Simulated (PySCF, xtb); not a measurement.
C3H11FSi2, SMILES C(C)([SiH2][SiH2]F)C.

GFN2-xTB (xtb) at its own geometry gives an orbital gap of 4.37 eV and a dipole moment of 1.67 D.

Coordinates come from a B3LYP-D3(BJ)/def2-SVP optimisation. This is a generated structure with no PubChem entry under its InChIKey; it may be hypothetical. One conformer was computed; it need not be the lowest.

Task: What does PBE/def2-TZVP run with PySCF give? (Estimate from the structure and the level; the computed values follow.)

Result: gap 5.14 eV (levels -6.67 and -1.53 eV), dipole 1.32 D.
